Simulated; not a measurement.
Species: CH$_{5}$BN$_{2}$, SMILES `[H]/N=C(\B)N` with one electron removed (charge 1, multiplicity 2), formula CH₅BN₂.

Problem. How many basis functions does frozen-core CCSD(T)/cc-pVTZ // B3LYP-D3(BJ)/def2-TZVP use, how many core orbitals are frozen, and how many electrons are correlated?

Solution. 190 basis functions and 4 frozen orbitals, which leaves 21 correlated electrons. Core time is of the order of tens of minutes.
